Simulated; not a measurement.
Reactions of GeH₈N₂Si (`N[SiH2][GeH2][NH2]`).

Isolated molecules relaxed with PBE0-D4/def2-TZVP; ΔE leaves out vibrations. CCSD(T)/CBS is the MP2 limit (def2-TZVPP, def2-QZVPP) plus CCSD(T) − MP2 in def2-TZVPP, frozen cores. This one scheme is used for every species. For Ge, Se outer-core shells are correlated without core-valence functions, which leaves a few kJ/mol of doubt a bond. Scalar relativity is left out up to krypton. One conformer a species, not always the lowest.

**Question.** Order these by ΔE at CCSD(T)/CBS, lowest first. (An estimate is asked.)
A. `N[SiH2][GeH2][NH2]` + `C[SiH2]N` → `C[SiH](N)[GeH2][NH2]` + `N[SiH3]`
B. `N[SiH2][GeH2][NH2]` + `C=CC[SiH3]` → `C=C[SiH2]N` + `[NH2][GeH2][CH2][SiH3]`
C. `N[SiH2][GeH2][NH2]` + `CBF` → `N[SiH2][GeH3]` + `NCBF`
D. `N[SiH2][GeH2][NH2]` + `CS[SiH2]O` → `CS[SiH2][SiH2]N` + `[NH2][GeH2][OH]`
E. `N[SiH2][GeH2][NH2]` + H₂Se → `N[SiH2][SeH]` + `[NH2][GeH3]`
F. `N[SiH2][GeH2][NH2]` + `CC#C[S][GeH3]` → `N[SiH2][S][GeH3]` + `CC#[C][GeH2][NH2]`
G. `N[SiH2][GeH2][NH2]` + `BCOCO` → `N[SiH2]OCO` + `B[CH2][GeH2][NH2]`

**Answer.** G (-47.3 kcal/mol), F (-31.7 kcal/mol), E (-15.5 kcal/mol), B (-7.5 kcal/mol), A (-1.3 kcal/mol), D (+17.4 kcal/mol), C (+20.1 kcal/mol).

Largest T1 diagnostic: 0.012, for `CC#C[S][GeH3]`.

Wall times of runs on species here: CCSD(T)/def2-TZVPP single point (22 runs), 1.4 s to 5.2 min each. They ran on 2 to 4 threads of various AMD EPYC, Arm Neoverse and Intel Xeon processors (where recorded), plus one NVIDIA H100 GPU for 2 of the runs. Some shared hosts and GPUs; development build.
